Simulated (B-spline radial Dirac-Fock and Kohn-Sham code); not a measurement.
# Form factor and incoherent scattering function of Te⁷⁺

System: the Te⁷⁺ ion in the configuration [Kr] 4d9.

Input of the calculation (task.json; shells as n, l, electrons):

```json
{"items": [{
  "Z": 52,
  "q": 7,
  "cfg": [[1, 0, 2], [2, 0, 2], [2, 1, 6], [3, 0, 2], [3, 1, 6], [3, 2, 10], [4, 0, 2], [4, 1, 6], [4, 2, 9]],
  "A": 130,
  "rrms": 4.7423,
  "do": ["scatter"],
  "s": [0.0, 0.08, 0.1, 0.12, 0.15, 0.18, 0.22, 0.27, 0.33, 0.4, 0.49, 0.6, 0.73, 0.89, 1.08, 1.32, 1.61, 1.96, 2.39, 2.91, 3.54, 4.31, 5.26],
  "pz": [0, 0.1, 0.2, 0.3, 0.4, 0.5, 0.6, 0.8, 1.0, 1.2, 1.4, 1.6, 1.8, 2.0, 2.5, 3.0, 4.0, 5.0, 7.0, 10.0, 15.0, 20.0, 30.0, 40.0, 60.0, 100.0],
  "hv_scatter": [2000, 10000, 20000, 30000, 50000, 200000, 500000, 1000000]
}]}
```

Command: `python xray_run.py task.json out`

Method: configuration-average Dirac-Fock orbitals. Computed with a radial atomic solver. f₀ is the Fourier transform of the spherical electron density, S the Waller-Hartree incoherent function, and s = sin θ/λ. The electron scattering factor follows from the Mott-Bethe formula f_e = 0.023934 Å⁻¹·(Z − f₀)/s².

```csv
s (Å⁻¹),f₀,S,f_e (Å)
0,45.000,0.000,–
0.08,44.226,0.712,29.072
0.1,43.802,1.092,19.620
0.12,43.296,1.538,14.468
0.15,42.393,2.309,10.219
0.18,41.342,3.172,7.873
0.22,39.754,4.414,6.056
0.27,37.562,6.022,4.740
0.33,34.794,7.926,3.782
0.4,31.608,10.035,3.050
0.49,27.895,12.559,2.403
0.6,24.215,15.418,1.847
0.73,21.058,18.488,1.390
0.89,18.404,21.699,1.015
1.08,16.080,24.673,0.737
1.32,13.517,27.500,0.529
1.61,10.726,30.161,0.381
1.96,8.155,32.719,0.273
2.39,6.290,35.143,0.192
2.91,5.174,37.317,0.132
3.54,4.337,39.218,0.091
4.31,3.427,40.823,0.063
5.26,2.494,42.074,0.043
```

f₀ starts at the number of electrons, 45, and has fallen to half at s ≈ 0.67 Å⁻¹. The sum of ⟨r²⟩ over the electrons is 16.69 bohr². For an ion f_e diverges as s goes to zero, because of the net charge.
